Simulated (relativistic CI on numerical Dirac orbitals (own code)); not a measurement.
## Electric-dipole lines of Mc¹⁴⁺

These numbers are calculated, not measured: Dirac-Coulomb-Breit CI, KLI orbitals optimised for each configuration, model QED (radiative potential, 1s self-energy scaled to tabulated hydrogen-like ionisation energies up to Z = 110 and extrapolated), unscaled Slater integrals (own radial code, finite nucleus).

CI space (outside the closed core [Xe] 4f14 5d10): 5f¹⁴6s²6p⁶6d, 5f¹⁴6s²6p⁶7s, 5f¹⁴6s²6p⁶6f, 5f¹⁴6s²6p⁵6d², 5f¹⁴6s²6p⁶7p, 5f¹⁴6s²6p⁶5g, 5f¹⁴6s²6p⁶6g, 5f¹⁴6s²6p⁵6d6f, 5f¹⁴6s²6p⁶7d, 5f¹⁴6s6p⁶6d², 5f¹⁴6s²6p⁶8s, 5f¹⁴6s²6p⁵6d7s, 5f¹³6s²6p⁶6d5g, 5f¹³6s²6p⁶6d². Double excitations out of closed p, d and f shells are left out; levels of such configurations are missing from the list, as are those of other unlisted configurations, and high levels can miss mixing partners.

| λ vac (nm) | Lower | Upper | A (s⁻¹) | log gf | S velocity/length |
| --- | --- | --- | --- | --- | --- |
| 9.3433 | 5f¹⁴6s²6p⁶6d ²D3/2 [1] | 5f¹⁴6s²6p⁵6d² ²D°3/2 [143] | 1.12e+12 | 0.77 | 0.58 |
| 9.3711 | 5f¹⁴6s²6p⁶6d ²D5/2 [2] | 5f¹⁴6s²6p⁵6d² ²P°3/2 [183] | 6.85e+11 | 0.56 | 0.64 |
| 9.4097 | 5f¹⁴6s²6p⁶6d ²D5/2 [2] | 5f¹⁴6s²6p⁵6d² ²D°5/2 [182] | 8.92e+11 | 0.85 | 0.57 |
| 9.4166 | 5f¹⁴6s²6p⁶6d ²D5/2 [2] | 5f¹⁴6s²6p⁵6d² ²F°7/2 [180] | 7.08e+11 | 0.88 | 0.58 |
| 9.7232 | 5f¹⁴6s²6p⁶6d ²D3/2 [1] | 5f¹⁴6s²6p⁵6d² ⁴G°5/2 [122] | 2.42e+11 | 0.31 | 0.57 |
| 10.240 | 5f¹⁴6s²6p⁶6d ²D3/2 [1] | 5f¹³6s²6p⁶6d² ²F°5/2 [91] | 1.80e+11 | 0.23 | 0.59 |
| 10.283 | 5f¹⁴6s²6p⁶6d ²D5/2 [2] | 5f¹³6s²6p⁶6d² ²D°5/2 [125] | 1.64e+11 | 0.19 | 0.59 |
| 10.291 | 5f¹⁴6s²6p⁶6d ²D5/2 [2] | 5f¹³6s²6p⁶6d² ²F°7/2 [124] | 2.59e+11 | 0.52 | 0.63 |
| 10.345 | 5f¹⁴6s²6p⁶6d ²D3/2 [1] | 5f¹³6s²6p⁶6d² ²F°5/2 [90] | 2.84e+11 | 0.44 | 0.60 |
| 12.839 | 5f¹⁴6s²6p⁶6d ²D5/2 [2] | 5f¹⁴6s²6p⁵6d7s ²D°5/2 [53] | 1.40e+11 | 0.32 | 0.67 |
| 13.067 | 5f¹⁴6s²6p⁶6d ²D3/2 [1] | 5f¹⁴6s²6p⁵6d7s ²F°5/2 [45] | 2.33e+11 | 0.55 | 0.66 |
| 13.083 | 5f¹⁴6s²6p⁶6d ²D3/2 [1] | 5f¹⁴6s²6p⁵6d7s ²D°3/2 [44] | 1.83e+11 | 0.27 | 0.68 |
| 13.098 | 5f¹⁴6s²6p⁶6d ²D5/2 [2] | 5f¹⁴6s²6p⁵6d7s ⁴D°7/2 [51] | 8.29e+10 | 0.23 | 0.67 |
| 13.190 | 5f¹⁴6s²6p⁶6d ²D5/2 [2] | 5f¹⁴6s²6p⁵6d7s ²F°7/2 [49] | 1.40e+11 | 0.47 | 0.70 |
| 15.735 | 5f¹⁴6s²6p⁶6d ²D3/2 [1] | 5f¹⁴6s²6p⁶6f ²F°5/2 [32] | 4.45e+11 | 1.00 | 0.48 |
| 16.026 | 5f¹⁴6s²6p⁵6d² ⁴D°3/2 [5] | 5f¹⁴6s²6p⁵6d6f ²F5/2 [159] | 1.04e+11 | 0.38 | 0.85 |
| 16.086 | 5f¹⁴6s²6p⁶7s ²S1/2 [3] | 5f¹⁴6s²6p⁵6d7s ²P°3/2 [60] | 4.89e+11 | 0.88 | 0.62 |
| 16.088 | 5f¹⁴6s²6p⁶7s ²S1/2 [3] | 5f¹⁴6s²6p⁵6d7s ²P°1/2 [59] | 4.92e+11 | 0.58 | 0.58 |
| 16.104 | 5f¹⁴6s²6p⁵6d² ⁴F°5/2 [7] | 5f¹⁴6s²6p⁵6d6f ⁴G7/2 [165] | 2.82e+11 | 0.94 | 0.85 |
| 16.121 | 5f¹⁴6s²6p⁶6d ²D3/2 [1] | 5f¹⁴6s²6p⁵6d² ²P°1/2 [31] | 1.96e+11 | 0.18 | 0.42 |
| 16.185 | 5f¹⁴6s²6p⁵6d² ²G°7/2 [8] | 5f¹⁴6s²6p⁵6d6f ²G9/2 [170] | 2.63e+11 | 1.01 | 0.87 |
| 16.288 | 5f¹⁴6s²6p⁵6d² ⁴G°9/2 [12] | 5f¹⁴6s²6p⁵6d6f ⁴G11/2 [194] | 8.03e+10 | 0.58 | 0.84 |
| 16.299 | 5f¹⁴6s²6p⁵6d² ⁴D°5/2 [10] | 5f¹⁴6s²6p⁵6d6f ⁴F7/2 [187] | 1.14e+11 | 0.56 | 0.80 |
| 16.366 | 5f¹⁴6s²6p⁵6d² ⁴D°3/2 [5] | 5f¹⁴6s²6p⁵6d6f ⁴F5/2 [149] | 1.37e+11 | 0.52 | 0.84 |
| 16.383 | 5f¹⁴6s²6p⁵6d² ⁴D°1/2 [6] | 5f¹⁴6s²6p⁵6d6f ⁴F3/2 [150] | 2.73e+11 | 0.64 | 0.82 |
| 16.427 | 5f¹⁴6s²6p⁵6d² ²G°7/2 [8] | 5f¹⁴6s²6p⁵6d6f ⁴G9/2 [163] | 1.31e+11 | 0.72 | 0.89 |
| 16.434 | 5f¹⁴6s²6p⁶6d ²D5/2 [2] | 5f¹⁴6s²6p⁵6d² ²D°5/2 [36] | 3.16e+11 | 0.89 | 0.35 |
| 16.459 | 5f¹⁴6s²6p⁵6d² ⁴G°9/2 [12] | 5f¹⁴6s²6p⁵6d6f ²H11/2 [190] | 2.09e+11 | 1.01 | 0.85 |
| 16.466 | 5f¹⁴6s²6p⁶6d ²D5/2 [2] | 5f¹⁴6s²6p⁵6d² ²P°3/2 [35] | 2.54e+11 | 0.62 | 0.48 |
| 16.472 | 5f¹⁴6s²6p⁵6d² ²G°7/2 [16] | 5f¹⁴6s²6p⁵6d6f ²G9/2 [200] | 2.70e+11 | 1.04 | 0.85 |
| 16.473 | 5f¹⁴6s²6p⁵6d² ⁴D°7/2 [11] | 5f¹⁴6s²6p⁵6d6f ⁴F9/2 [189] | 1.36e+11 | 0.74 | 0.83 |
| 16.476 | 5f¹⁴6s²6p⁵6d² ⁴P°5/2 [14] | 5f¹⁴6s²6p⁵6d6f ²G7/2 [193] | 1.57e+11 | 0.71 | 0.83 |
| 16.515 | 5f¹⁴6s²6p⁵6d² ²H°11/2 [15] | 5f¹⁴6s²6p⁵6d6f ⁴H13/2 [198] | 2.22e+11 | 1.10 | 0.84 |
| 16.612 | 5f¹⁴6s²6p⁵6d² ⁴D°7/2 [11] | 5f¹⁴6s²6p⁵6d6f ⁴F7/2 [187] | 1.29e+11 | 0.63 | 0.84 |
| 16.615 | 5f¹⁴6s²6p⁵6d² ⁴P°3/2 [9] | 5f¹⁴6s²6p⁵6d6f ⁴D5/2 [173] | 1.96e+11 | 0.69 | 0.92 |
| 16.649 | 5f¹⁴6s²6p⁵6d² ²H°11/2 [15] | 5f¹⁴6s²6p⁵6d6f ⁴H13/2 [192] | 1.27e+11 | 0.87 | 0.84 |
| 16.805 | 5f¹⁴6s²6p⁶6d ²D5/2 [2] | 5f¹⁴6s²6p⁵6d² ²F°7/2 [34] | 2.51e+11 | 0.93 | 0.46 |
| 16.813 | 5f¹⁴6s²6p⁶6d ²D3/2 [1] | 5f¹⁴6s²6p⁵6d² ²D°3/2 [27] | 2.23e+11 | 0.58 | 0.36 |
| 16.889 | 5f¹⁴6s²6p⁵6d² ²G°7/2 [8] | 5f¹⁴6s²6p⁵6d6f ⁴G7/2 [148] | 7.71e+10 | 0.42 | 0.95 |
| 18.106 | 5f¹⁴6s²6p⁵6d² ⁴D°5/2 [10] | 5f¹⁴6s²6p⁵6d6f ⁴D7/2 [140] | 1.33e+11 | 0.72 | 0.87 |
| 18.126 | 5f¹⁴6s²6p⁵6d² ⁴G°9/2 [12] | 5f¹⁴6s²6p⁵6d6f ²H11/2 [154] | 1.03e+11 | 0.79 | 0.84 |
| 18.261 | 5f¹⁴6s²6p⁵6d² ⁴D°7/2 [11] | 5f¹⁴6s²6p⁵6d6f ⁴G9/2 [147] | 9.31e+10 | 0.67 | 0.89 |
| 25.501 | 5f¹⁴6s²6p⁶7p ²P°1/2 [4] | 5f¹⁴6s²6p⁶7d ²D3/2 [47] | 7.91e+10 | 0.49 | 0.97 |
| 30.977 | 5f¹⁴6s²6p⁶7s ²S1/2 [3] | 5f¹⁴6s²6p⁶7p ²P°3/2 [25] | 3.66e+10 | 0.32 | 0.76 |
| 42.070 | 5f¹⁴6s²6p⁶7p ²P°3/2 [25] | 5f¹⁴6s²6p⁶7d ²D5/2 [52] | 3.56e+10 | 0.75 | 0.93 |

Terms are leading LS components. Brackets give the number of a level in order of energy, since labels repeat. The list gives strong lines, with weight on those to low levels, among the lowest 200 of 548 levels, so that lines to higher ones, which can be the strongest, are missing. Levels whose partners in the same complex of configurations lie outside the list can be far off, and so can their lines. Rates are taken at the computed energies, electric ones in the length gauge. A velocity-to-length ratio far from 1 marks an uncertain rate.

At this charge energies of transitions that change n are usually good to better than 1 %, and those within a shell (Δn = 0) to a few per cent. Levels and lines within the n = 5 or 6 shells can be off by up to 10 % or somewhat more, and those that change n by about 2 %, since core polarisation is missing.

LS names give the leading component of a level, which can be under half, so a name can repeat, a term be missing and a line seem to break the LS rules.

Time and hardware: the calculation behind this took 2.1 s on one thread of Intel Xeon Platinum 8375C (Ice Lake). The host was shared with other jobs.
